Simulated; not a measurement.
Consider the isomerisation: `OC[NH][GeH3]` → `[NH2][GeH2][CH2]O`.

Computed with an electronic-structure code on PBE0-D4/def2-TZVP structures; ΔE is electronic, products minus reactants. CBS: MP2 limit from def2 TZ/QZ plus the TZ coupled-cluster correction, frozen cores. Functionals use def2-TZVPP. B3LYP here is the variant with VWN-RPA as its local correlation; programs differ in this. For Ge outer-core shells are correlated without core-valence functions, which leaves a few kJ/mol of doubt a bond. Scalar relativity is left out up to krypton. One conformer a species, not always the lowest.

| level | ΔE (kJ/mol) | difference from CCSD(T)/CBS |
| --- | --- | --- |
| PBE-D4 | -30.3 | -1.3 |
| r2SCAN-D4 | -27.7 | 1.3 |
| PBE0-D4 | -27.4 | 1.6 |
| B3LYP-D4 | -25.4 | 3.6 |
| ωB97X-V | -23.2 | 5.8 |
| ωB97M-V | -26.8 | 2.2 |
| B2PLYP | -26.1 | 2.9 |
| PBE | -30.2 | -1.2 |
| r2SCAN | -27.7 | 1.3 |
| PBE0 | -27.3 | 1.7 |
| B3LYP | -25.2 | 3.8 |
| HF/def2-TZVPP | -9.5 | 19.5 |
| MP2/def2-TZVPP | -29.4 | -0.4 |
| SCS-MP2/def2-TZVPP | -24.7 | 4.3 |
| CCSD/def2-TZVPP | -24.6 | 4.4 |
| CCSD(T)/def2-TZVPP | -26.5 | 2.5 |
| HF/def2-QZVPP | -8.6 | 20.4 |
| MP2/def2-QZVPP | -30.6 | -1.6 |
| SCS-MP2/def2-QZVPP | -26.0 | 3.0 |
| HF/CBS(def2) | -8.5 | 20.5 |
| MP2/CBS(def2) | -32.0 | -3.0 |
| CCSD/CBS(def2) | -27.1 | 1.9 |
| CCSD(T)/CBS | -29.0 | 0 |

Largest T1 diagnostic among the species: 0.011.

In def2-TZVPP, CCSD(T) changes the Hartree–Fock value by −17.0 kJ/mol (the triples alone add −1.9 kJ/mol) and MP2 changes it by −19.9 kJ/mol.

CCSD(T)/CBS has its own doubt, a few kJ/mol and more with outer-core shells, so smaller differences from it don't rank the levels.

Wall-clock times of runs on species here (11 atoms): PBE-D4/def2-TZVPP single point (2 runs), 2.5 to 4 s each; B3LYP-D4/def2-TZVPP single point (2 runs), 4.7 to 7.5 s each; r2SCAN-D4/def2-TZVPP single point (2 runs), 5 to 7.5 s each; wB97M-V/def2-TZVPP single point (2 runs), 12 to 18 s each; MP2/def2-QZVPP single point (2 runs), 33 to 41 s each; CCSD(T)/def2-TZVPP single point (2 runs), 3.1 to 4.8 min each. They ran on 4 threads of Arm Neoverse N1 or Arm Neoverse V1. The hosts were shared, and the program was a development build.
